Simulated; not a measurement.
Reactions of BrFH$_{2}$O$_{2}$Sn, SMILES `[OH][Sn]([OH])([F])[Br]`.

Program: an electronic-structure code. Geometries: PBE0-D4/def2-TZVP. ΔE: electronic, gas phase. CCSD(T)/CBS adds triple-zeta CCSD(T) − MP2 to the extrapolated MP2 energy (def2 sets, frozen cores). This one scheme is used for every species, atoms too. Functionals use def2-TZVPP. Open shells (•) are unrestricted, without spin–orbit coupling. Spin–orbit coupling would lower the free atoms: a little for F, O; clearly for Br; strongly for Sn. def2 core potentials past Kr. For Br, Se, Sn outer-core shells are correlated without core-valence functions, so the limit isn't a true one: a few kJ/mol of doubt a bond, and 10 to 20 or more in all where bonds break to atoms. Scalar relativity is left out up to krypton. One conformer a species, not always the lowest.

| reaction | B97M-V (kJ/mol) | B2PLYP (kJ/mol) | CCSD(T)/CBS(def2) (kJ/mol) |
| --- | --- | --- | --- |
| `[OH][Sn]([OH])([F])[Br]` + HCl → `[OH][Sn]([OH])([F])[Cl]` + HBr | 10 | 14 | 17 |
| `[OH][Sn]([OH])([F])[Br]` + `[CH3][Al]([SH])[Cl]` → `[OH][Sn]([F])([Cl])[Br]` + `[CH3][Al]([OH])[SH]` | -29 | -30 | -28 |
| `[OH][Sn]([OH])([F])[Br]` + HCl → `[OH][Sn]([F])([Cl])[Br]` + H₂O | -59 | -56 | -60 |
| `[OH][Sn]([OH])([F])[Br]` → `OF` + `[OH][Sn][Br]` | 454 | 439 | 469 |
| `[OH][Sn]([OH])([F])[Br]` → `FBr` + `[OH][Sn][OH]` | 350 | 330 | 361 |
| `[OH][Sn]([OH])([F])[Br]` + `OC(O)=[Se]` → `[OH][Sn]([OH])([OH])[Br]` + `OC(F)=[Se]` | 76 | 73 | 73 |
| `[OH][Sn]([OH])([F])[Br]` + CH₄ → `[CH3][Sn]([OH])([OH])[F]` + HBr | 106 | 97 | 96 |
| `[OH][Sn]([OH])([F])[Br]` → Br• + F• + 2 H• + 2 O• + Sn• | 2314 | 2259 | 2352 |
| `[OH][Sn]([OH])([F])[Br]` + H₂ → `[OH][SnH]([OH])[Br]` + H–F | 34 | 29 | 27 |
| `[OH][Sn]([OH])([F])[Br]` + H–F → `[OH][Sn]([OH])([F])[F]` + HBr | 39 | 46 | 55 |

Largest T1 diagnostic: 0.018, for `[OH][Sn][OH]`.

Wall times of runs on species here (2 to 10 atoms): PBE0-D4/def2-TZVPP single point (21 runs), 0.05 to 9.6 s each on 2 to 4 threads; PBE0-D4/def2-TZVP vibrational analysis (21 runs), 0.15 s to 6.4 min each on 2 to 4 threads, plus one NVIDIA H100 GPU for one of the runs. They ran on various AMD EPYC, Arm Neoverse and Intel Xeon processors (where recorded). Some hosts and some GPUs were shared, so the times are rough. The program was a development build.
